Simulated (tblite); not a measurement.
Species: C4H13B3O2.
Atom-mapped SMILES: `[BH2:1][O:2][B:3]([O:4][BH2:5])[C:6]([CH3:7])([CH3:8])[CH3:9]` (hydrogens: H10, H11 on B1; H12, H13 on B5; H14, H15, H16 on C7; H17, H18, H19 on C8; H20, H21, H22 on C9)

Computed with GFN2-xTB (tblite), gas phase: L-BFGS steps from a force-field or distance-geometry start until the largest atomic force falls under 0.01 eV/Å.

Step 34: E = -740.4838 eV
```
atom  x, y, z in Å  |  force x, y, z in eV/Å
B1      3.0011    0.4174   -0.5700   -0.066  -0.111  -0.066
O2      1.7474    0.6432   -0.3162    0.032   0.187   0.125
B3      0.4525    0.7432   -0.0615   -0.076  -0.190  -0.007
O4     -0.1287    1.9269    0.0895   -0.001   0.054   0.001
B5     -0.6379    3.0885    0.3798    0.182   0.131  -0.014
C6     -0.4318   -0.6327    0.0282   -0.048  -0.072   0.040
C7     -1.6647   -0.5279   -0.8774   -0.050  -0.037  -0.056
C8     -0.9201   -0.8665    1.4677    0.030   0.065   0.124
C9      0.3917   -1.8524   -0.4092    0.024  -0.006   0.065
H10     3.3546    0.4358   -1.6914    0.131   0.015  -0.136
H11     3.7554    0.1472    0.2968   -0.012   0.085   0.065
H12    -1.1276    3.7655   -0.4625    0.003  -0.177   0.025
H13    -0.5571    3.5041    1.4857   -0.088  -0.060   0.026
H14    -2.2063   -1.4703   -0.8653   -0.071  -0.084  -0.023
H15    -2.3433    0.2523   -0.5435    0.063   0.088   0.040
H16    -1.3754   -0.3178   -1.9027    0.021   0.037  -0.058
H17    -1.7267   -1.6044    1.4677    0.156   0.079   0.094
H18    -1.2872    0.0600    1.9053   -0.145  -0.010  -0.064
H19    -0.1126   -1.2175    2.1116   -0.040  -0.051  -0.134
H20    -0.1733   -2.7721   -0.2602   -0.063   0.045  -0.088
H21     0.6800   -1.7736   -1.4559   -0.050  -0.019   0.034
H22     1.2999   -1.9294    0.1826    0.067   0.032   0.008
```

Step 35: E = -740.4957 eV
```
atom  x, y, z in Å  |  force x, y, z in eV/Å
B1      3.0147    0.4255   -0.5704    0.063  -0.116  -0.029
O2      1.7601    0.6269   -0.3092    0.017   0.133   0.119
B3      0.4657    0.7283   -0.0568   -0.050  -0.091  -0.017
O4     -0.0971    1.9173    0.1118   -0.086   0.067  -0.015
B5     -0.6351    3.0685    0.3872    0.150   0.188  -0.040
C6     -0.4336   -0.6323    0.0268   -0.031  -0.116   0.034
C7     -1.6679   -0.5206   -0.8763   -0.047  -0.038  -0.034
C8     -0.9215   -0.8564    1.4673    0.007   0.087   0.076
C9      0.3775   -1.8567   -0.4149    0.068  -0.056   0.040
H10     3.3575    0.4384   -1.6972    0.137   0.010  -0.086
H11     3.7831    0.1898    0.3012   -0.077   0.083  -0.038
H12    -1.1333    3.7290   -0.4698    0.051  -0.210   0.112
H13    -0.5696    3.4887    1.4938   -0.105  -0.045  -0.019
H14    -2.2183   -1.4578   -0.8525   -0.069  -0.078  -0.034
H15    -2.3378    0.2676   -0.5442    0.064   0.097   0.023
H16    -1.3794   -0.3229   -1.9046    0.011   0.041  -0.040
H17    -1.7004   -1.6221    1.4710    0.133   0.060   0.126
H18    -1.3290    0.0675    1.8732   -0.136  -0.023  -0.026
H19    -0.1081   -1.1601    2.1272   -0.041  -0.068  -0.142
H20    -0.1894   -2.7748   -0.2732   -0.109   0.024  -0.054
H21     0.6638   -1.7784   -1.4613   -0.040   0.007  -0.004
H22     1.2880   -1.9460    0.1702    0.088   0.043   0.047
```

Step 36: E = -740.5057 eV
```
atom  x, y, z in Å  |  force x, y, z in eV/Å
B1      3.0242    0.4284   -0.5723    0.101  -0.074   0.003
O2      1.7692    0.6188   -0.3037    0.030   0.052   0.080
B3      0.4732    0.7165   -0.0547   -0.002   0.063  -0.007
O4     -0.0758    1.9106    0.1310   -0.106   0.008  -0.040
B5     -0.6279    3.0576    0.3925    0.083   0.161  -0.039
C6     -0.4361   -0.6339    0.0265   -0.006  -0.104   0.003
C7     -1.6714   -0.5168   -0.8765   -0.029  -0.033  -0.003
C8     -0.9220   -0.8472    1.4684   -0.029   0.076  -0.005
C9      0.3687   -1.8600   -0.4178    0.073  -0.088   0.006
H10     3.3627    0.4384   -1.7040    0.115   0.000  -0.003
H11     3.8003    0.2221    0.3056   -0.120   0.067  -0.126
H12    -1.1365    3.6983   -0.4750    0.084  -0.187   0.145
H13    -0.5814    3.4775    1.5004   -0.096  -0.014  -0.040
H14    -2.2287   -1.4508   -0.8449   -0.059  -0.038  -0.044
H15    -2.3325    0.2799   -0.5441    0.069   0.070  -0.003
H16    -1.3815   -0.3258   -1.9069   -0.008   0.031  -0.003
H17    -1.6787   -1.6322    1.4774    0.076   0.014   0.139
H18    -1.3611    0.0723    1.8493   -0.103  -0.021   0.018
H19    -0.1059   -1.1211    2.1352   -0.013  -0.053  -0.107
H20    -0.2020   -2.7764   -0.2849   -0.119   0.004  -0.010
H21     0.6513   -1.7807   -1.4644   -0.021   0.028  -0.033
H22     1.2816   -1.9560    0.1619    0.079   0.038   0.068
```

Step 37: E = -740.5136 eV
```
atom  x, y, z in Å  |  force x, y, z in eV/Å
B1      3.0322    0.4299   -0.5740    0.073  -0.021   0.016
O2      1.7767    0.6151   -0.2984    0.033  -0.013   0.038
B3      0.4781    0.7088   -0.0544    0.040   0.136   0.007
O4     -0.0633    1.9051    0.1436   -0.102  -0.019  -0.050
B5     -0.6193    3.0525    0.3959    0.026   0.053  -0.018
C6     -0.4387   -0.6370    0.0261    0.024  -0.049  -0.031
C7     -1.6749   -0.5151   -0.8769    0.001  -0.020   0.016
C8     -0.9232   -0.8395    1.4691   -0.040   0.031  -0.052
C9      0.3634   -1.8640   -0.4191    0.051  -0.079  -0.020
H10     3.3697    0.4384   -1.7082    0.087  -0.008   0.046
H11     3.8120    0.2456    0.3062   -0.119   0.041  -0.149
H12    -1.1380    3.6735   -0.4749    0.080  -0.109   0.095
H13    -0.5922    3.4695    1.5034   -0.066   0.020  -0.017
H14    -2.2387   -1.4465   -0.8417   -0.041   0.012  -0.047
H15    -2.3268    0.2902   -0.5437    0.070   0.028  -0.026
H16    -1.3824   -0.3272   -1.9081   -0.030   0.016   0.027
H17    -1.6615   -1.6392    1.4870    0.012  -0.029   0.128
H18    -1.3864    0.0750    1.8318   -0.060  -0.016   0.052
H19    -0.1044   -1.0950    2.1384    0.009  -0.010  -0.069
H20    -0.2125   -2.7779   -0.2940   -0.097  -0.012   0.027
H21     0.6416   -1.7814   -1.4666    0.002   0.033  -0.039
H22     1.2785   -1.9614    0.1576    0.048   0.017   0.065
```

Q: Estimate the geometry and energy of step 38. (The exact step hangs on the optimiser's Hessian estimate; all steps are aligned on step 37, rigid shifts and turns removed.)

A: E = -740.5188 eV, largest force 0.138 eV/Å
```
atom  x, y, z in Å  |  force x, y, z in eV/Å
B1      3.0412    0.4326   -0.5742   -0.021   0.022   0.005
O2      1.7847    0.6107   -0.2891    0.059  -0.040  -0.001
B3      0.4832    0.7044   -0.0543    0.038   0.124   0.010
O4     -0.0585    1.9009    0.1439   -0.067  -0.027  -0.042
B5     -0.6137    3.0491    0.3967    0.003  -0.058   0.018
C6     -0.4407   -0.6407    0.0253    0.043   0.010  -0.041
C7     -1.6780   -0.5136   -0.8769    0.025  -0.005   0.018
C8     -0.9252   -0.8344    1.4690   -0.032  -0.019  -0.034
C9      0.3590   -1.8696   -0.4198    0.022  -0.041  -0.025
H10     3.3778    0.4440   -1.7096    0.054  -0.012   0.061
H11     3.8251    0.2608    0.3011   -0.085   0.018  -0.107
H12    -1.1408    3.6579   -0.4700    0.048  -0.022   0.003
H13    -0.5993    3.4630    1.5035   -0.035   0.032   0.020
H14    -2.2499   -1.4415   -0.8412   -0.016   0.053  -0.039
H15    -2.3205    0.3002   -0.5441    0.064  -0.006  -0.034
H16    -1.3827   -0.3272   -1.9079   -0.042   0.003   0.028
H17    -1.6479   -1.6481    1.4978   -0.010  -0.024   0.101
H18    -1.4080    0.0758    1.8194   -0.010  -0.046   0.057
H19    -0.1025   -1.0753    2.1399   -0.008   0.038  -0.061
H20    -0.2225   -2.7808   -0.2984   -0.063  -0.013   0.044
H21     0.6335   -1.7832   -1.4683    0.019   0.020  -0.026
H22     1.2753   -1.9657    0.1565    0.014  -0.009   0.044
```

The energy changes by -0.0052 eV. The first-order estimate −F·Δx gives -0.0077 eV and the mean of the old and new forces, exact on a quadratic surface, -0.0052 eV. The step makes an angle of 73° with the force vector and moves no atom by more than 0.025 Å.

What follows is the cost of the whole relaxation. Time: 1.1 s of wall time. Hardware: one thread of an Arm Neoverse N1, on a shared host.
